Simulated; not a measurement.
Cartesian coordinates (Å):
```xyz
12

C     -0.9747     0.1621     0.4362
C     -0.3768    -1.1406    -0.1625
Si     1.2630    -0.2140    -0.2103
C      0.0407     1.2145    -0.0875
H     -0.9282     0.1191     1.5277
H     -2.0156     0.3553     0.1629
H     -0.5098    -2.0488     0.4232
H     -0.7570    -1.3157    -1.1722
H      2.0722    -0.3968     1.0273
H      2.1727    -0.3378    -1.3850
H      0.2211     2.0752     0.5545
H     -0.2453     1.5715    -1.0803
```
Charge 0, spin multiplicity 1.

Method: frozen-core CCSD(T)/cc-pVTZ // PBE0-D3(BJ)/def2-TZVP.

```json
{
  "HF energy": "-407.22195 Ha",
  "MP2 correlation energy": "-0.64497 Ha"
}
```

Problem. Estimate the CCSD correlation energy, the (T) correction, the total energy and the T1 diagnostic.

Solution. 
```yaml
CCSD correlation energy: -0.69265 Ha
"(T) correction": -0.02815 Ha
CCSD(T) total energy: -407.94274 Ha
T1 diagnostic: 0.010
```
